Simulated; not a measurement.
All-electron atom: Po III in [Hg] 6p(up 2, down 0). Method: scalar-relativistic Kohn-Sham, SCAN, spin-polarised, spherical densities, finite nucleus; meta-GGA in the generalised Kohn-Sham scheme; Fermi nuclear charge, rms radius 5.5628 fm; computed with a radial shooting solver on a logarithmic mesh with Libxc functionals.

Radial electron density D(r) = 4 pi r^2 rho(r):

| r (bohr) | D(r) (e/bohr) | spin D(r) |
|---|---|---|
| 0.001471 | 23.66 | -0.000107 |
| 0.001712 | 28.88 | -0.000126 |
| 0.001977 | 34.66 | -0.000143 |
| 0.002302 | 41.71 | -0.000158 |
| 0.00268 | 49.73 | -0.000167 |
| 0.003119 | 58.67 | -0.000161 |
| 0.003632 | 68.37 | -0.000130 |
| 0.004228 | 78.55 | -0.0000549 |
| 0.004883 | 88.26 | 0.0000801 |
| 0.005684 | 98.03 | 0.000327 |
| 0.006617 | 106.6 | 0.000736 |
| 0.007703 | 113.2 | 0.00138 |
| 0.008968 | 117.3 | 0.00236 |
| 0.01036 | 118.3 | 0.00371 |
| 0.01206 | 116.4 | 0.00570 |
| 0.01404 | 112.3 | 0.00839 |
| 0.01634 | 107.7 | 0.0118 |
| 0.01902 | 104.7 | 0.0159 |
| 0.02197 | 105.6 | 0.0201 |
| 0.02558 | 112.2 | 0.0241 |
| 0.02978 | 124.5 | 0.0267 |
| 0.03466 | 140.1 | 0.0264 |
| 0.04035 | 153.9 | 0.0221 |
| 0.0466 | 160.4 | 0.0142 |
| 0.05425 | 157.1 | 0.00369 |
| 0.06316 | 145.1 | -0.00464 |
| 0.07353 | 131.5 | -0.00489 |
| 0.0856 | 125.7 | 0.00644 |
| 0.09965 | 132.0 | 0.0264 |
| 0.1151 | 144.4 | 0.0430 |
| 0.134 | 151.5 | 0.0437 |
| 0.156 | 141.6 | 0.0235 |
| 0.1816 | 117.1 | -0.000317 |
| 0.2114 | 93.83 | 0.00150 |
| 0.2441 | 86.67 | 0.0360 |
| 0.2842 | 94.50 | 0.0787 |
| 0.3309 | 103.1 | 0.0789 |
| 0.3852 | 97.19 | 0.0282 |
| 0.4484 | 76.36 | -0.00941 |
| 0.5178 | 53.81 | 0.0378 |
| 0.6029 | 37.68 | 0.156 |
| 0.7018 | 30.67 | 0.233 |
| 0.817 | 27.70 | 0.181 |
| 0.9512 | 23.97 | 0.0139 |
| 1.098 | 18.70 | -0.0856 |
| 1.279 | 12.95 | 0.0662 |
| 1.489 | 8.561 | 0.450 |
| 1.733 | 5.676 | 0.842 |
| 2.018 | 3.809 | 1.09 |
| 2.349 | 2.505 | 1.11 |
| 2.713 | 1.548 | 0.897 |
| 3.158 | 0.8058 | 0.562 |
| 3.676 | 0.3463 | 0.274 |
| 4.28 | 0.1187 | 0.102 |
| 4.982 | 0.03114 | 0.0285 |
| 5.754 | 0.006639 | 0.00629 |
| 6.699 | 0.0009282 | 0.000902 |

D(r) has 4 maxima, at r = 0.0101, 0.0481, 0.134, 0.339 bohr, and minima at 0.0200, 0.0856, 0.240 bohr, inside which lie 1.88, 10.99, 29.99 electrons.

Timing: the calculation behind this took 0.41 s of wall time on one thread (processor not recorded).
